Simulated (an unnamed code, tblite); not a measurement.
Forces on cis-[Co(py)2(ox)2]2- (C14H10CoN2O8²⁻) at its PBE-D4/def2-SVP geometry. Total charge -2; quartet.

The xTB rows come from tblite. Single mean-field runs in def2-TZVP are fitted with def2-universal-jkfit. A multiply charged anion in the gas phase is held together partly by the finite basis. At PBE-D4/def2-TZVP, r2SCAN-D4/def2-TZVP the charge -2 quartet is spin-contaminated (final ⟨S²⟩ up to 3.92, 3.75 for a pure state). At PBE-D4/def2-TZVP, r2SCAN-D4/def2-TZVP the highest occupied level of the charge -2 quartet lies above zero (up to 2.53 eV). Energy differences disagree on whether the electron is bound (positive means bound): -0.47 eV (vertical, against the charge -1 quintet, at PBE-D4/def2-TZVP), but 0.23 eV at PBE0-D4/def2-TZVP. At PBE-D4/def2-TZVP a doublet of charge -2 lies 0.55 eV below the quartet, each at its own geometry.

GFN2-xTB (tblite), largest force 2.18 eV/Å:

```xyz
35
positions Å, forces eV/Å
Co   -0.476    0.561   -0.978   -0.099    0.125   -0.217
N     1.328   -0.470   -0.526    0.346   -0.409    0.506
C     1.340   -1.823   -0.565    0.480   -0.030    0.008
C     2.510   -2.570   -0.387   -0.450    0.257   -0.223
C     3.728   -1.899   -0.164   -0.047    0.015   -0.019
C     3.709   -0.491   -0.135   -0.453    0.347   -0.223
C     2.496    0.184   -0.320    0.195   -0.383   -0.055
H     0.355   -2.283   -0.759    0.777    0.190    0.220
H     2.463   -3.670   -0.430    0.079    0.639    0.060
H     4.668   -2.459   -0.024   -0.552    0.317   -0.033
H     4.633    0.087    0.028   -0.531   -0.392   -0.065
H     2.392    1.285   -0.311    0.254   -0.861    0.044
N    -1.087    0.186    1.025    0.212   -0.258    0.662
C    -0.637    0.996    2.011   -0.319   -0.162    0.325
C    -1.075    0.881    3.336    0.083    0.173   -0.530
C    -2.023   -0.107    3.665    0.015    0.022   -0.045
C    -2.492   -0.940    2.631    0.054    0.122   -0.597
C    -2.004   -0.762    1.330   -0.028    0.197    0.384
H     0.091    1.758    1.682   -0.472   -0.548    0.406
H    -0.678    1.568    4.100   -0.244   -0.442   -0.403
H    -2.390   -0.221    4.698    0.251    0.038   -0.585
H    -3.240   -1.726    2.828    0.469    0.466   -0.062
H    -2.318   -1.370    0.461    0.154    0.376    0.804
O    -0.010    0.335   -2.944   -0.804   -1.323   -0.881
C    -0.596   -0.619   -3.598    0.656    0.913    0.053
O    -0.465   -0.872   -4.803   -0.077    0.182    0.975
C    -1.545   -1.519   -2.702   -0.293   -0.042    1.313
O    -2.208   -2.437   -3.197    0.530    0.670    0.357
O    -1.513   -1.202   -1.435    0.002   -0.452   -2.138
O     0.590    2.288   -0.459   -1.167    1.826   -0.260
C    -0.063    3.411   -0.599    1.023   -0.840    0.211
O     0.417    4.543   -0.475   -0.381   -0.833   -0.062
C    -1.603    3.206   -0.919   -0.742   -0.797   -0.245
O    -2.354    4.188   -0.990    0.597   -0.791    0.092
O    -1.943    1.964   -1.072    0.483    1.690    0.224
```

PBE-D4/def2-TZVP (unnamed code), largest force 0.38 eV/Å:

```
Co 0.038 -0.046 0.078
N 0.162 -0.109 -0.002
C 0.082 -0.090 0.020
C 0.052 0.042 0.017
C -0.120 0.048 -0.024
C -0.019 -0.044 0.003
C 0.073 -0.011 0.024
H 0.335 0.122 0.062
H 0.017 0.309 0.010
H -0.283 0.164 -0.043
H -0.275 -0.170 -0.051
H 0.095 -0.362 -0.003
N -0.076 0.005 0.177
C -0.013 0.009 0.126
C -0.041 -0.056 0.005
C 0.050 0.032 -0.116
C 0.031 0.030 0.021
C -0.028 -0.033 0.058
H -0.238 -0.236 0.136
H -0.115 -0.192 -0.213
H 0.113 0.038 -0.308
H 0.221 0.235 -0.062
H 0.059 0.176 0.326
O -0.042 -0.091 -0.206
C -0.012 0.089 0.081
O 0.042 0.030 0.012
C 0.056 0.097 0.162
O 0.005 -0.018 0.055
O -0.070 -0.083 -0.271
O -0.084 0.272 -0.056
C 0.011 -0.204 0.005
O 0.043 -0.025 0.033
C 0.036 -0.100 -0.048
O -0.032 -0.040 0.008
O -0.072 0.213 -0.017
```

r2SCAN-D4/def2-TZVP (unnamed code), largest force 0.68 eV/Å:

```
Co -0.053 0.061 -0.108
N 0.499 -0.323 0.094
C 0.111 0.084 0.013
C 0.121 0.073 0.022
C -0.265 0.151 -0.048
C -0.013 -0.146 -0.002
C -0.061 -0.080 0.005
H 0.531 0.231 0.100
H 0.030 0.557 0.019
H -0.486 0.284 -0.072
H -0.482 -0.302 -0.089
H 0.106 -0.609 -0.010
N -0.173 -0.061 0.570
C -0.100 -0.098 0.015
C -0.097 -0.103 0.027
C 0.099 0.041 -0.287
C 0.060 0.091 0.098
C 0.077 0.069 0.020
H -0.390 -0.397 0.190
H -0.206 -0.348 -0.385
H 0.193 0.063 -0.531
H 0.388 0.414 -0.105
H 0.134 0.321 0.513
O -0.274 -0.480 -0.392
C 0.179 0.283 -0.135
O -0.032 0.133 0.640
C -0.138 -0.122 0.202
O 0.359 0.455 0.342
O -0.037 -0.115 -0.633
O -0.321 0.544 -0.112
C 0.248 -0.037 0.055
O -0.194 -0.636 -0.015
C -0.299 -0.123 -0.132
O 0.374 -0.533 0.062
O 0.112 0.658 0.071
```

Wall times with 35 atoms in the input: PBE-D4/def2-TZVP single point in the unnamed code, 20 s on one NVIDIA H100 GPU, with 2 threads; r2SCAN-D4/def2-TZVP single point in the unnamed code, 31 s on one NVIDIA H100 GPU, with 2 threads. They ran on 2 threads of AMD EPYC 7R13, plus one NVIDIA H100 GPU. The hosts and some GPUs were shared, so the times are rough. The unnamed code was a development build.
